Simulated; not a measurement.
Reactions of CH5ClGeO2 (`C[O][GeH]([OH])[Cl]`).

Calculated with an electronic-structure code (gas phase, PBE0-D4/def2-TZVP geometries, no zero-point term in ΔE). CCSD(T)/CBS adds triple-zeta CCSD(T) − MP2 to the extrapolated MP2 energy (def2 sets, frozen cores). This one scheme is used for every species. Functionals use def2-TZVPP. B3LYP here is the variant with VWN-RPA as its local correlation; programs differ in this. Open shells (•) are unrestricted, without spin–orbit coupling. For Ge outer-core shells are correlated without core-valence functions, which leaves a few kJ/mol of doubt a bond. Scalar relativity is left out up to krypton. One conformer a species, not always the lowest.

```
                                                                    reaction  CCSD(T)/CBS(def2) (kJ/mol)
                         `C[O][GeH]([OH])[Cl]` + H₂ → `C[O][GeH2][OH]` + HCl                          73
           `C[O][GeH]([OH])[Cl]` → `[CH2]` (triplet) + `[OH][GeH]([OH])[Cl]`                         379
                 `C[O][GeH]([OH])[Cl]` + H₂O → `[OH][GeH]([OH])[Cl]` + CH₃OH                           4
`C[O][GeH]([OH])[Cl]` + `N[SiH](O)F` → `CO[SiH](N)F` + `[OH][GeH]([OH])[Cl]`                           ?
             `C[O][GeH]([OH])[Cl]` + CH₃NH₂ → `C[NH][GeH]([OH])[Cl]` + CH₃OH                          22
                    `C[O][GeH]([OH])[Cl]` + H–F → `C[O][GeH]([OH])[F]` + HCl                           8
                    `C[O][GeH]([OH])[Cl]` + H–F → `C[O][GeH]([F])[Cl]` + H₂O                           ?
                   `C[O][GeH]([OH])[Cl]` + H₂S → `C[O][GeH]([SH])[Cl]` + H₂O                         -13
                              `C[O][GeH]([OH])[Cl]` → CH₃OH + `[OH][Ge][Cl]`                          78
               `C[O][GeH]([OH])[Cl]` + `[OH]`• → `C[O][Ge]([OH])[Cl]`• + H₂O                           ?
```

(1) Fill in the missing values. (Estimate.)

Largest T1 diagnostic: 0.015, for `C[O][Ge]([OH])[Cl]`•.

Answers

(1) Computed: `C[O][GeH]([OH])[Cl]` + `N[SiH](O)F` → `CO[SiH](N)F` + `[OH][GeH]([OH])[Cl]`: +1.9 kJ/mol; `C[O][GeH]([OH])[Cl]` + H–F → `C[O][GeH]([F])[Cl]` + H₂O: -19.2 kJ/mol; `C[O][GeH]([OH])[Cl]` + `[OH]`• → `C[O][Ge]([OH])[Cl]`• + H₂O: -150.9 kJ/mol.

Wall-clock times of runs on species here (2 to 11 atoms): PBE0-D4/def2-TZVPP single point (20 runs), 0.05 to 10 s each on 2 to 4 threads; CCSD(T)/def2-TZVPP single point (20 runs), 0.1 s to 4.2 min each on 2 to 4 threads, plus one NVIDIA H100 GPU for 6 of the runs; PBE0-D4/def2-TZVP relaxation (19 runs), 0.15 to 79 s each on 2 to 4 threads, plus one NVIDIA H100 GPU for 4 of the runs; PBE0-D4/def2-TZVP vibrational analysis (16 runs), 0.15 s to 3.1 min each on 2 to 4 threads. They ran on various AMD EPYC, Arm Neoverse and Intel Xeon processors (where recorded). Some hosts and some GPUs were shared with other jobs. The program was a development build.
